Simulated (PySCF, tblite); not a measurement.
Isomers of C3H11NOSi2. Method: GFN2-xTB as coded in tblite; computed harmonic values from a numerical Hessian at the method's own geometry, unscaled. Errors from tens to a few hundred cm⁻¹ against measured bands are possible. Modes of hydrogen on silicon can be 10 to 20 % off. One conformer each.

Electronic energies: PBE0/pcSseg-1 single points on the GFN2-xTB geometries (PySCF, gas phase).

| SMILES | electronic energy, lowest = 0 (kcal/mol) |
| --- | --- |
| C=C(C)[Si@H](N)O[SiH3] | 0.0 |
| C=CC[Si@@H](O)N[SiH3] | 7.9 |
| C=C[Si@H](O)[SiH2]NC | 39.7 |
| C=C(C)[SiH2]N[SiH2]O | 11.3 |
| CO[SiH2]/C=C\[SiH2]N | 41.3 |
| C=CC[Si@@H](O)[SiH2]N | 27.8 |

Problem. How do GFN2-xTB zero-point energies change the relative energies?

Solution. 
```csv
SMILES,ZPE (kcal/mol),of it from modes above 1550 cm⁻¹,electronic (kcal/mol),"with ZPE, lowest = 0 (kcal/mol)",lowest mode (cm⁻¹),rings
C=C(C)[Si@H](N)O[SiH3],82.5,46.9,0.0,0.0,22,0
C=CC[Si@@H](O)N[SiH3],82.2,47.3,7.9,7.6,33,0
C=C(C)[SiH2]N[SiH2]O,82.3,47.1,11.3,11.0,14,0
C=CC[Si@@H](O)[SiH2]N,83.4,48.5,27.8,28.7,16,0
C=C[Si@H](O)[SiH2]NC,83.2,47.6,39.7,40.4,5i,0
CO[SiH2]/C=C\[SiH2]N,82.3,46.2,41.3,41.1,31,0
```

The zero-point energies span 1.2 kcal/mol, from `C=CC[Si@@H](O)N[SiH3]` to `C=CC[Si@@H](O)[SiH2]N`. Slightly imaginary modes are left out of the zero-point energy: `C=C[Si@H](O)[SiH2]NC` 5.2i cm⁻¹. The order is unchanged.

Problem. And how do the electronic energies of GFN2-xTB itself compare?

Solution. `C=C(C)[Si@H](N)O[SiH3]` 0.0; `C=CC[Si@@H](O)N[SiH3]` 19.6; `C=C(C)[SiH2]N[SiH2]O` 17.4; `C=CC[Si@@H](O)[SiH2]N` 47.8; `C=C[Si@H](O)[SiH2]NC` 52.3; `CO[SiH2]/C=C\[SiH2]N` 49.3 kcal/mol, lowest = 0. Against the energies above, taken from the same isomer `C=C(C)[Si@H](N)O[SiH3]`, the largest difference is 20.0 kcal/mol.

Wall times with 18 atoms in the input: PBE0/pcSseg-1 NMR shielding in PySCF (6 runs), 33 to 66 s each. They ran on one thread of various Arm Neoverse processors. Each time covers all that its run computed. The hosts were shared, so the times are rough.
